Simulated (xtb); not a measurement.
C$_{5}$H$_{9}$NO (SMILES CN1CCCC1=O), singlet, geometry from GFN2-xTB. Base run: GFN0-xTB (xtb).

Geometry (Å):
```xyz
16

C      2.1072    -0.1057     0.0508
N      0.6927     0.0891    -0.0933
C      0.1500     0.9803    -1.0897
C     -1.3275     1.0985    -0.6988
C     -1.6025    -0.1968     0.0632
C     -0.2354    -0.6243     0.5796
O     -0.0026    -1.4567     1.4269
H      2.5981     0.8318     0.3236
H      2.5457    -0.4783    -0.8793
H      2.2590    -0.8391     0.8412
H      0.2701     0.5496    -2.0937
H      0.6702     1.9422    -1.0662
H     -1.4684     1.9553    -0.0393
H     -1.9716     1.2235    -1.5669
H     -2.3089    -0.0811     0.8825
H     -1.9727    -0.9856    -0.5946
```
Charge 0, spin multiplicity 1.
All else is at xtb's defaults.
Base energy -21.83179 Eh.

The base run was repeated with changes; each row names its change, and settings that it needs were set with it.

```
change         ΔE vs base (kJ/mol)  HOMO-LUMO gap (eV)
-------------  -------------------  ------------------
base                          0.00                4.72
etemp = 1000                  0.00                4.72
acc = 0.1                     0.00                4.72
etemp = 3000                 -0.01                4.72
etemp = 10000                -36.1                4.72
acc = 0.0001                  0.00                4.72
acc = 1000                    0.00                4.72
```
